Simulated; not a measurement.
Results of a calculation; reference values are marked as such.
Dynamic dipole polarisability and lines of the silicon ion Si4+, [Ne]. Level of theory: scalar-relativistic Kohn-Sham, PBE, spin-polarised, spherical densities, finite nucleus; Fermi nuclear charge, rms radius of each element as measured or else 0.836 A^(1/3) + 0.57 fm (a radial shooting solver on a logarithmic mesh with Libxc functionals). Time-dependent linear response with the Hartree and adiabatic LDA kernel, continuum included through the Sternheimer equations, no spin-orbit coupling, so fine structure and intercombination lines are absent. Lines are the poles of the dipole polarisability below minus the highest occupied eigenvalue, found on a grid refined at the orbital gaps; the lowest seven at most are given, and weak or close lines can be missed. The first line takes the name of the lowest orbital gap if no other gap lies below it; otherwise a line is named after a gap within 0.6 % of it, if that gap stands alone.

photon energy (eV)  alpha (bohr^3)
0                           0.1711
7.316                       0.1716
21.949                      0.1753
36.581                      0.1833
51.214                      0.1973
65.846                      0.2218
80.479                      0.2703
95.111                      0.5070
109.74                      0.3909
124.38                     -0.3866
139.01                       1.385

Lines (eV, oscillator strength): 98.600 (12.57 nm, 2p-3s), f = 0.206; 120.80 (10.26 nm, unassigned), f = 0.850; 126.42 (9.807 nm, 2p-4s), f = 0.0308; 133.79 (9.267 nm, 2p-4d), f = 0.284; 139.29 (8.901 nm, unassigned), f = 0.137. Higher lines, where found, are left out when the end of the mesh affects them. Those listed give 45 % of the static polarisability (sum of f/w^2). Orbital energy gaps for comparison: 2p-3s 98.240 eV; 2p-3d 119.80 eV; 2p-4s 126.32 eV; 2p-4d 133.35 eV; 2p-5s 135.85 eV.

Time and hardware: the calculation behind this took 3 s (wall time) on one thread (processor not recorded).
